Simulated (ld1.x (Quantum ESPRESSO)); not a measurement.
# PBEsol TM semilocal dataset for Hf, scalar-relativistic all-electron reference.

Input for ld1.x (Quantum ESPRESSO) 7.5:

```
&input
   title='Hf', zed=72., rel=1, dft='PBESOL', iswitch=3,
   config='[Xe] 4f14 5d2 6s1.5 6p0.5',
   nld=4, rlderiv=3.75, eminld=-3.0, emaxld=5.0, deld=0.02
 /
 &inputp
   pseudotype=1, tm=.true., lloc=2,
   nlcc=.false.,
   file_pseudopw='Hf.pp', file_wfcaegen='ae.wfc', file_wfcncgen='nc.wfc'
 /
4
6S  1  0   1.50   0.00  3.15  3.15  0.0
6P  2  1   0.50   0.00  3.45  3.45  0.0
4F  4  3  14.00   0.00  1.00  1.00  0.0
5D  3  2   2.00   0.00  2.15  2.15  0.0
 &test
   configts(1)='4f14 5d2 6s1.5 6p0.5'
 /
```

Command:

```bash
ld1.x < Hf.in > Hf.out
```

Output (shortened: banner, matrices, multipoles, cross overlaps and the repeated all-electron block are left out):

```
Program LD1 v.7.5
     --------------------------- All-electron run ----------------------------

     Hf
     scalar relativistic calculation

     atomic number is 72.00
     dft =PBESOL   lsd =0 sic =0 latt =0  beta=0.20 tr2=1.0E-14
     Exchange-correlation= PBESOL
                           (   1   4  10   8   0   0   0)
     mesh =1271 r(mesh) =  99.31870 a.u. xmin = -7.00 dx = 0.01250
     1 Ry =  13.60569312 eV, c = 137.03599908

     n l     nl                  e(Ry)          e(Ha)          e(eV)
     1 0     1S 1( 2.00)     -4796.8500     -2398.4250    -65264.4692
     2 0     2S 1( 2.00)      -820.4176      -410.2088    -11162.3500
     2 1     2P 1( 6.00)      -720.4306      -360.2153     -9801.9572
     3 0     3S 1( 2.00)      -186.9600       -93.4800     -2543.7198
     3 1     3P 1( 6.00)      -157.0954       -78.5477     -2137.3912
     4 0     4S 1( 2.00)       -37.6871       -18.8435      -512.7585
     4 1     4P 1( 6.00)       -27.8894       -13.9447      -379.4546
     3 2     3D 1(10.00)      -121.7459       -60.8730     -1656.4379
     5 0     5S 1( 2.00)        -4.9831        -2.4916       -67.7986
     5 1     5P 1( 6.00)        -2.6713        -1.3356       -36.3446
     4 2     4D 1(10.00)       -15.2338        -7.6169      -207.2663
     4 3     4F 1(14.00)        -1.2946        -0.6473       -17.6145
     5 2     5D 1( 2.00)        -0.2447        -0.1223        -3.3291
     6 0     6S 1( 1.50)        -0.4116        -0.2058        -5.6001
     6 1     6P 1( 0.50)        -0.1275        -0.0638        -1.7351

     final scf error:  7.1E-15 reached in  26 iterations

     Etot =  -30147.187474 Ry,  -15073.593737 Ha, -410173.381287 eV

     Ekin =   33033.825133 Ry,   16516.912566 Ha,  449448.087435 eV
     Encl =  -74382.860418 Ry,  -37191.430209 Ha,-1012030.372453 eV
     Eh   =   11807.826810 Ry,    5903.913405 Ha,  160653.668030 eV
     Exc  =    -605.978999 Ry,    -302.989499 Ha,   -8244.764298 eV

     normalization and overlap integrals

     s(1S/1S) =  1.000000  <r> =   0.0190  <r2> =    0.0005  r(max) =   0.0120
     s(2S/2S) =  1.000000  <r> =   0.0804  <r2> =    0.0076  r(max) =   0.0679
     s(2P/2P) =  1.000000  <r> =   0.0717  <r2> =    0.0063  r(max) =   0.0556
     s(3S/3S) =  1.000000  <r> =   0.2087  <r2> =    0.0498  r(max) =   0.1917
     s(3P/3P) =  1.000000  <r> =   0.2086  <r2> =    0.0504  r(max) =   0.1893
     s(4S/4S) =  1.000000  <r> =   0.4683  <r2> =    0.2477  r(max) =   0.4375
     s(4P/4P) =  1.000000  <r> =   0.4978  <r2> =    0.2820  r(max) =   0.4599
     s(3D/3D) =  1.000000  <r> =   0.1890  <r2> =    0.0419  r(max) =   0.1550
     s(5S/5S) =  1.000000  <r> =   1.1346  <r2> =    1.4491  r(max) =   1.0109
     s(5P/5P) =  1.000000  <r> =   1.3417  <r2> =    2.0486  r(max) =   1.1599
     s(4D/4D) =  1.000000  <r> =   0.5353  <r2> =    0.3325  r(max) =   0.4716
     s(4F/4F) =  1.000000  <r> =   0.6772  <r2> =    0.5951  r(max) =   0.4542
     s(5D/5D) =  1.000000  <r> =   2.4479  <r2> =    7.4633  r(max) =   1.6876
     s(6S/6S) =  1.000000  <r> =   3.4030  <r2> =   13.1919  r(max) =   2.8888
     s(6P/6P) =  1.000000  <r> =   4.9471  <r2> =   28.4770  r(max) =   3.9982

     ------------------------ End of All-electron run ------------------------

     --------------------- Generating NC pseudopotential ---------------------

      Generating local pot.: lloc=2, matching radius rcloc =   2.1500

      Wfc   6S  rcut= 3.153  Using Troullier-Martins method

      Wfc   6P  rcut= 3.485  Using Troullier-Martins method

      Wfc   4F  rcut= 0.998  Using Troullier-Martins method

     ------------------- End of pseudopotential generation -------------------

     Computing logarithmic derivative in   3.73259
     Message from routine run_pseudo:
     Warning: convergence not achieved
     Computing logarithmic derivative in   3.73259
     Computing the partial wave expansion
     R is outside the sphere for l=    0 j= 0.00
     R is outside the sphere for l=    1 j= 0.00
       no projector for channel:   2
     R is outside the sphere for l=    3 j= 0.00

     ---------------------- Testing the pseudopotential ----------------------

     Hf
     scalar relativistic calculation

     atomic number is 72.00   valence charge is 18.00
     dft =PBESOL   lsd =0 sic =0 latt =0  beta=0.20 tr2=1.0E-14
     mesh =1271 r(mesh) =  99.31870 xmin = -7.00 dx = 0.01250

     n l     nl             e AE (Ry)        e PS (Ry)    De AE-PS (Ry)
     4 3     4F   1(14.00)       -1.29464       -1.29463       -0.00001
     3 2     5D   1( 2.00)       -0.24468       -0.24468       -0.00000
     1 0     6S   1( 1.50)       -0.41160       -0.41160        0.00000
     2 1     6P   1( 0.50)       -0.12752       -0.12752        0.00000

     eps = 2.5E-10  iter =201

     Etot =  -30147.187474 Ry,  -15073.593737 Ha, -410173.381287 eV
     Etotps =  -316.102207 Ry,    -158.051104 Ha,   -4300.789629 eV

     Ekin =     675.434218 Ry,     337.717109 Ha,    9189.750696 eV
     Encl =    -703.246951 Ry,    -351.623475 Ha,   -9568.162200 eV
     Ehrt =     307.881392 Ry,     153.940696 Ha,    4188.939734 eV
     Ecxc =     -35.923642 Ry,     -17.961821 Ha,    -488.766044 eV
     Epseu=    -560.247225 Ry,    -280.123612 Ha,   -7622.551815 eV

     ---------------------- End of pseudopotential test ----------------------
```

Generation and configuration tests took about 8.3 s on one core of a shared server CPU.

Transferability test of the new file with ld1.x, input:

```
&input
   title='Hf', zed=72., rel=1, dft='PBESOL', iswitch=2,
   config='[Xe] 4f14 5d2 6s1.5 6p0.5'
 /
 &test
   file_pseudo='Hf.pp', nconf=8,
   configts(1)='4f14 5d2 6s1.5 6p0.5',
   configts(2)='4f14 5d2 6s2 6p0',
   configts(3)='4f14 5d2 6s1 6p0',
   configts(4)='4f14 5d2 6s0 6p0',
   configts(5)='4f14 5d2 6s0 6p2',
   configts(6)='4f14 5d2.5 6s1.5 6p0',
   configts(7)='4f14 5d2 6s1 6p1',
   configts(8)='4f14 5d3 6s0 6p0'
 /
```

```bash
ld1.x < Hf.test.in > Hf.test.out
```

Pseudopotential blocks of its output, shortened (energy terms left out; the distinct warnings before each block abridged to one line each):

```
     Warning: convergence not achieved
     ---------------------- Testing the pseudopotential ----------------------

     n l     nl             e AE (Ry)        e PS (Ry)    De AE-PS (Ry)
     4 3     4F   1(14.00)       -1.29464       -1.29463       -0.00001
     3 2     5D   1( 2.00)       -0.24468       -0.24468       -0.00000
     1 0     6S   1( 1.50)       -0.41160       -0.41160        0.00000
     2 1     6P   1( 0.50)       -0.12752       -0.12752        0.00000

     eps = 3.3E-11  iter =201

     Etot =  -30147.187474 Ry,  -15073.593737 Ha, -410173.381287 eV
     Etotps =  -316.102207 Ry,    -158.051104 Ha,   -4300.789629 eV

     ---------------------- End of pseudopotential test ----------------------

          Warning: convergence not achieved
     ---------------------- Testing the pseudopotential ----------------------

     n l     nl             e AE (Ry)        e PS (Ry)    De AE-PS (Ry)
     4 3     4F   1(14.00)       -1.23918       -1.23858       -0.00060
     3 2     5D   1( 2.00)       -0.19948       -0.19924       -0.00024
     1 0     6S   1( 2.00)       -0.37710       -0.37716        0.00006
     2 1     6P   1( 0.00)       -0.10069       -0.10079        0.00010

     eps = 1.4E-09  iter =201

     Etot =  -30147.327533 Ry,  -15073.663767 Ha, -410175.286894 eV
     Etotps =  -316.242304 Ry,    -158.121152 Ha,   -4302.695734 eV
     dEtot_ae =      -0.140060 Ry
     dEtot_ps =      -0.140096 Ry,   Delta E=       0.000037 Ry

     ---------------------- End of pseudopotential test ----------------------

          Warning: convergence not achieved
     ---------------------- Testing the pseudopotential ----------------------

     n l     nl             e AE (Ry)        e PS (Ry)    De AE-PS (Ry)
     4 3     4F   1(14.00)       -1.75026       -1.74113       -0.00913  !
     3 2     5D   1( 2.00)       -0.67976       -0.67904       -0.00072
     1 0     6S   1( 1.00)       -0.80898       -0.80929        0.00031
     2 1     6P   1( 0.00)       -0.46543       -0.46630        0.00087

     eps = 8.3E-11  iter =201

     Etot =  -30146.738930 Ry,  -15073.369465 Ha, -410167.278537 eV
     Etotps =  -315.653199 Ry,    -157.826599 Ha,   -4294.680555 eV
     dEtot_ae =       0.448544 Ry
     dEtot_ps =       0.449009 Ry,   Delta E=      -0.000465 Ry

     ---------------------- End of pseudopotential test ----------------------

          ---------------------- Testing the pseudopotential ----------------------

     n l     nl             e AE (Ry)        e PS (Ry)    De AE-PS (Ry)
     4 3     4F   1(14.00)       -2.34716       -2.32804       -0.01911  !
     3 2     5D   1( 2.00)       -1.22693       -1.22112       -0.00581  !
     1 0     6S   1( 0.00)       -1.27842       -1.26962       -0.00880  !
     2 1     6P   1( 0.00)       -0.87096       -0.86507       -0.00589  !

     eps = 6.8E-15  iter = 24

     Etot =  -30145.698005 Ry,  -15072.849003 Ha, -410153.116035 eV
     Etotps =  -314.614238 Ry,    -157.307119 Ha,   -4280.544776 eV
     dEtot_ae =       1.489469 Ry
     dEtot_ps =       1.487969 Ry,   Delta E=       0.001499 Ry

     ---------------------- End of pseudopotential test ----------------------

          ---------------------- Testing the pseudopotential ----------------------

     n l     nl             e AE (Ry)        e PS (Ry)    De AE-PS (Ry)
     4 3     4F   1(14.00)       -1.44896       -1.45390        0.00494
     3 2     5D   1( 2.00)       -0.36649       -0.36763        0.00114
     1 0     6S   1( 0.00)       -0.49856       -0.49774       -0.00081
     2 1     6P   1( 2.00)       -0.19349       -0.19296       -0.00053

     eps = 7.7E-15  iter = 29

     Etot =  -30146.745438 Ry,  -15073.372719 Ha, -410167.367092 eV
     Etotps =  -315.660174 Ry,    -157.830087 Ha,   -4294.775464 eV
     dEtot_ae =       0.442035 Ry
     dEtot_ps =       0.442033 Ry,   Delta E=       0.000002 Ry

     ---------------------- End of pseudopotential test ----------------------

          Warning: convergence not achieved
     ---------------------- Testing the pseudopotential ----------------------

     n l     nl             e AE (Ry)        e PS (Ry)    De AE-PS (Ry)
     4 3     4F   1(14.00)       -1.18403       -1.17141       -0.01263  !
     3 2     5D   1( 2.50)       -0.17031       -0.17017       -0.00014
     1 0     6S   1( 1.50)       -0.36173       -0.36216        0.00043
     2 1     6P   1( 0.00)       -0.09525       -0.09593        0.00068

     eps = 8.2E-12  iter =201

     Etot =  -30147.235294 Ry,  -15073.617647 Ha, -410174.031919 eV
     Etotps =  -316.149708 Ry,    -158.074854 Ha,   -4301.435902 eV
     dEtot_ae =      -0.047821 Ry
     dEtot_ps =      -0.047500 Ry,   Delta E=      -0.000320 Ry

     ---------------------- End of pseudopotential test ----------------------

          Warning: convergence not achieved
     ---------------------- Testing the pseudopotential ----------------------

     n l     nl             e AE (Ry)        e PS (Ry)    De AE-PS (Ry)
     4 3     4F   1(14.00)       -1.34781       -1.34893        0.00111
     3 2     5D   1( 2.00)       -0.28727       -0.28758        0.00031
     1 0     6S   1( 1.00)       -0.44299       -0.44284       -0.00014
     2 1     6P   1( 1.00)       -0.15163       -0.15150       -0.00013

     eps = 6.1E-10  iter =201

     Etot =  -30147.043629 Ry,  -15073.521815 Ha, -410171.424187 eV
     Etotps =  -315.958327 Ry,    -157.979163 Ha,   -4298.832034 eV
     dEtot_ae =       0.143844 Ry
     dEtot_ps =       0.143881 Ry,   Delta E=      -0.000036 Ry

     ---------------------- End of pseudopotential test ----------------------

          ---------------------- Testing the pseudopotential ----------------------

     n l     nl             e AE (Ry)        e PS (Ry)    De AE-PS (Ry)
     4 3     4F   1(14.00)       -1.59906       -1.56163       -0.03743  !
     3 2     5D   1( 3.00)       -0.58546       -0.58414       -0.00132
     1 0     6S   1( 0.00)       -0.74894       -0.74842       -0.00052
     2 1     6P   1( 0.00)       -0.42629       -0.42782        0.00153

     eps = 5.3E-15  iter = 26

     Etot =  -30146.592117 Ry,  -15073.296059 Ha, -410165.281055 eV
     Etotps =  -315.505195 Ry,    -157.752598 Ha,   -4292.666864 eV
     dEtot_ae =       0.595356 Ry
     dEtot_ps =       0.597012 Ry,   Delta E=      -0.001656 Ry

     ---------------------- End of pseudopotential test ----------------------
```
